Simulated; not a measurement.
Isolated molecules relaxed with PBE0-D4/def2-TZVP; ΔE leaves out vibrations. CCSD(T)/CBS adds triple-zeta CCSD(T) − MP2 to the extrapolated MP2 energy (def2 sets, frozen cores). DFT in def2-TZVPP. B3LYP here is the variant with VWN-RPA as its local correlation; programs differ in this. Each species was taken in one conformer, which may not be the lowest.

`[SiH3]OCS[SiH3]` + `O[SiH](S)Cl` → `[SiH3]O[SiH](S)Cl` + `[SiH3]OCS`  (ligand exchange at the Si–S bond)

`[SiH3]OCS[SiH3]`:

```xyz
13

Si    0.080    0.697   -2.115
O    -0.458    0.665   -0.554
C     0.341    1.035    0.531
S    -0.401    0.527    2.105
Si   -0.502   -1.571    1.721
H    -1.011    0.126   -2.934
H     0.382    2.091   -2.543
H     1.323   -0.112   -2.242
H     0.443    2.123    0.598
H     1.340    0.590    0.455
H    -1.616   -1.943    0.816
H    -0.706   -2.215    3.042
H     0.784   -2.013    1.118
```

`O[SiH](S)Cl`:

```xyz
7

O     0.416    1.499    0.650
Si   -0.249    0.043    0.355
S     1.237   -1.217   -0.498
Cl   -1.834    0.154   -0.948
H     0.859    1.948   -0.074
H    -0.774   -0.430    1.645
H     0.344   -1.996   -1.130
```

`[SiH3]O[SiH](S)Cl`:

Z-matrix (Å, degrees):
```
Si
O 1 1.645
H 1 1.486 2 109.9
H 1 1.483 2 109.4 3 -120.3
H 1 1.481 2 107.9 3 119.9
Si 2 1.617 1 144.8 3 28.8
Cl 6 2.052 2 107.9 1 60.1
S 6 2.121 2 113.2 1 -61.8
H 6 1.472 2 109.0 1 179.0
H 8 1.345 6 93.8 2 73.0
```

`[SiH3]OCS`:

```xyz
10

Si    0.183    1.630    0.223
O    -0.276    0.081    0.551
C     0.182   -1.014   -0.193
S    -0.487   -2.570    0.410
H    -0.526    2.486    1.199
H    -0.193    2.002   -1.170
H     1.657    1.783    0.362
H     1.270   -1.128   -0.106
H    -0.068   -0.900   -1.252
H    -1.742   -2.370   -0.023
```

Q: Is it downhill or uphill in electronic energy at CCSD(T)/CBS, and by how much? (Estimate.)

A: The calculation gave: Downhill: ΔE = -0.48 eV.

Q: What do these levels give: PBE, r2SCAN, PBE0, B3LYP, SCS-MP2/def2-QZVPP, HF/CBS(def2)? (Best estimate.)

A: Computed: PBE -0.33, r2SCAN -0.43, PBE0 -0.38, B3LYP -0.53, SCS-MP2/def2-QZVPP -0.54, HF/CBS(def2) -0.74 eV.

Largest T1 diagnostic among the species: 0.012.

From PBE to PBE0 (25 % exact exchange), in def2-TZVPP and without D4, ΔE moves by −0.05 eV. In def2-TZVPP, CCSD(T) changes the Hartree–Fock value by +0.21 eV (the triples alone add +0.04 eV) and MP2 changes it by +0.23 eV.

Wall-clock times of runs on species here (7 to 13 atoms): PBE0-D4/def2-TZVPP single point (4 runs), 2.6 to 5.5 s each; MP2/def2-QZVPP single point (4 runs), 19 to 27 s each; PBE0-D4/def2-TZVP relaxation (4 runs), 16 s to 4.2 min each; PBE0-D4/def2-TZVP vibrational analysis (3 runs), 97 s to 2.4 min each; CCSD(T)/def2-TZVPP single point (4 runs), 63 s to 3.5 min each. They ran on 2 to 4 threads of Arm Neoverse V1 or Intel Xeon Platinum 8581C (where recorded). Some hosts were shared with other jobs. The program was a development build.
